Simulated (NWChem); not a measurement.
```csv
,SMILES,formula,geometry optimised at
A,[CH3][GeH3],CH6Ge,PBE0/def2-SVP
B,FC(C)F,C2H4F2,PBE0/def2-SVP
C,N#P,PN,PBE0/def2-SVP
D,c1ncncn1,C3H3N3,PBE0/def2-SVP
```

**Question.** Rank by dipole moment, lowest first, as NWChem gives it at PBE/def2-TZVPD.

**Answer.** D (0.00 D), A (0.73 D), B (2.06 D), C (2.70 D)
